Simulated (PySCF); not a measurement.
C4H5F, SMILES [C@@H]1(C=CC1)F.

Coordinates come from a PBE0-D3(BJ)/def2-SVP optimisation. The structure was generated by enumeration; whether it is a known compound was not checked.

Two levels are set side by side: PBE/def2-TZVP (PySCF) and CAM-B3LYP/def2-TZVP (PySCF). Same geometry, gas phase. Differences are taken from unrounded values.

| quantity | CAM-B3LYP | PBE | PBE minus CAM-B3LYP |
|---|---|---|---|
| orbital gap (eV) | 10.02 | 5.34 | -4.68 |
| highest occupied level (eV) | -9.05 | -6.57 | 2.48 |
| lowest empty level (eV) | 0.97 | -1.23 | -2.20 |
| dipole moment (D) | 1.94 | 1.73 | -0.21 |
| mean polarisability (bohr³) | 44.5 | 46.0 | 1.5 |

PBE's occupied levels lie high since its potential decays too fast outside the molecule; exact exchange lowers them and widens the gap. Loosely held outer electrons make PBE densities more polarisable. Differences between two approximate levels are no errors against the true value.

Rough cost on one machine, each run with all the roots and properties that it gave: CAM-B3LYP against PBE within a factor of 2.
